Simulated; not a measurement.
Species: a nucleus of charge 87.5 with 87 electrons. Configuration: [Rn] 7s1.

All-electron calculation, Dirac Kohn-Sham, PBE, spin-unpolarised, spherical densities, finite nucleus; Fermi nuclear charge, rms radius 5.6951 fm. Program: a radial shooting solver on a logarithmic mesh with Libxc functionals.

Energy parts (eV):
part                       energy
total                  -671488.94
kinetic                 801413.65
electron-nucleus      -1714806.41
Hartree                 253798.28
exchange-correlation    -11894.45

Orbitals (lengths in bohr, moments of r in powers of bohr; r(90%) holds 90 % of the orbital's charge):
\begin{tabular}{lrrrrr}
orbital & occ. & eigenvalue (eV) & <r^4> & <r> & r(90%) \\ \hline
1s1/2 & 2 & -102496.5 & 2.552e-07 & 0.01469 & 0.0271 \\
2s1/2 & 2 & -18778.08 & 0.00003549 & 0.06097 & 0.0961 \\
2p1/2 & 2 & -18089.90 & 0.00002056 & 0.04966 & 0.0836 \\
2p3/2 & 4 & -15099.05 & 0.00003600 & 0.05928 & 0.0963 \\
3s1/2 & 2 & -4646.122 & 0.001268 & 0.1585 & 0.234 \\
3p1/2 & 2 & -4330.886 & 0.001084 & 0.1493 & 0.226 \\
3p3/2 & 4 & -3651.182 & 0.001634 & 0.1667 & 0.250 \\
3d3/2 & 4 & -3138.001 & 0.001050 & 0.1442 & 0.224 \\
3d5/2 & 6 & -2996.680 & 0.001183 & 0.1494 & 0.231 \\
4s1/2 & 2 & -1133.623 & 0.02658 & 0.3469 & 0.497 \\
4p1/2 & 2 & -993.3223 & 0.02744 & 0.3462 & 0.502 \\
4p3/2 & 4 & -820.8402 & 0.04016 & 0.3817 & 0.552 \\
4d3/2 & 4 & -593.4881 & 0.04382 & 0.3814 & 0.566 \\
4d5/2 & 6 & -561.4152 & 0.04885 & 0.3924 & 0.582 \\
4f5/2 & 6 & -264.0364 & 0.05930 & 0.3897 & 0.610 \\
4f7/2 & 8 & -256.1161 & 0.06265 & 0.3953 & 0.618 \\
5s1/2 & 2 & -233.2877 & 0.5352 & 0.7417 & 1.05 \\
5p1/2 & 2 & -181.3807 & 0.6703 & 0.7786 & 1.11 \\
5p3/2 & 4 & -144.0023 & 1.002 & 0.8605 & 1.23 \\
5d3/2 & 4 & -68.7150 & 2.006 & 0.9975 & 1.47 \\
5d5/2 & 6 & -63.4648 & 2.284 & 1.029 & 1.51 \\
6s1/2 & 2 & -34.0361 & 16.10 & 1.721 & 2.46 \\
6p1/2 & 2 & -20.7071 & 29.92 & 1.979 & 2.88 \\
6p3/2 & 4 & -15.6126 & 50.85 & 2.249 & 3.29 \\
7s1/2 & 1 & -4.7224 & 1000 & 4.777 & 6.96 \\
\end{tabular}

The highest occupied level is 7s1/2 at -4.722 eV. The density falls to 0.001 e/bohr^3 at r = 4.88 bohr. The electron density at the nucleus is 4.262e+06 e/bohr^3. Summed over all electrons, <r^2> = 87.82 bohr^2, which gives a Langevin (diamagnetic) susceptibility term of -69.6 x 10^-6 cm^3/mol.

Time and hardware: the run behind this needed 0.18 s of wall time on one thread (processor not recorded).
